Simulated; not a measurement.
Reactions of BFH7NSi2 (`BN([SiH3])[SiH2]F`).

Program: an electronic-structure code. Geometries: PBE0-D4/def2-TZVP. ΔE: electronic, gas phase. CBS: MP2 limit from def2 TZ/QZ plus the TZ coupled-cluster correction, frozen cores. This one scheme is used for every species. Double bonds are as drawn, so ΔE can hold a change between cis and trans. DFT in def2-TZVPP. def2 core potentials past Kr. For Sb outer-core shells are correlated without core-valence functions, which leaves a few kJ/mol of doubt a bond. Each species was taken in one conformer, which may not be the lowest.

```
                                                                       reaction  ωB97X-V (kJ/mol)  CCSD/CBS(def2) (kJ/mol)  CCSD(T)/CBS(def2) (kJ/mol)
                  `BN([SiH3])[SiH2]F` + `C=C=CN` → `BNC=C=C` + `F[SiH2]N[SiH3]`               -35                      -36                         -36
  `BN([SiH3])[SiH2]F` + `O[SiH2]N[SiH3]` → `[SiH3]N[SiH2]O[SiH3]` + `BN[SiH2]F`               -68                      -68                         -66
      `BN([SiH3])[SiH2]F` + `CC/C(O)=C/F` → `O/C(=C\F)[SiH2]F` + `BN([SiH3])CC`               103                      108                         106
  `BN([SiH3])[SiH2]F` + `O[SiH2]B(F)Cl` → `BN([SiH3])[SiH2]Cl` + `O[SiH2]B(F)F`               -19                      -17                         -16
`BN([SiH3])[SiH2]F` + `[AlH2][SiH3]` → `[BH2][AlH2]` + `F[SiH2]N([SiH3])[SiH3]`               101                       98                         100
                            `BN([SiH3])[SiH2]F` + H–F → `F[SiH2]F` + `BN[SiH3]`               -95                      -92                         -89
              `BN([SiH3])[SiH2]F` + `B[SiH2]O` → `BO[SiH2]B` + `F[SiH2]N[SiH3]`               -25                      -24                         -22
 `BN([SiH3])[SiH2]F` + `[CH3][SbH][SH]` → `[CH3][Sb]([SiH3])[SH]` + `BN[SiH2]F`                 5                        4                           2
```

Largest T1 diagnostic: 0.014, for `BNC=C=C`.

Wall times of runs on species here (2 to 15 atoms): PBE0-D4/def2-TZVPP single point (23 runs), 0.15 to 7 s each on 2 to 4 threads, plus one NVIDIA H100 GPU for one of the runs; PBE0-D4/def2-TZVP vibrational analysis (18 runs), 1.2 s to 7.2 min each on 2 to 4 threads, plus one NVIDIA H100 GPU for one of the runs. They ran on various AMD EPYC, Arm Neoverse and Intel Xeon processors (where recorded). Some hosts and some GPUs were shared with other jobs. The program was a development build.
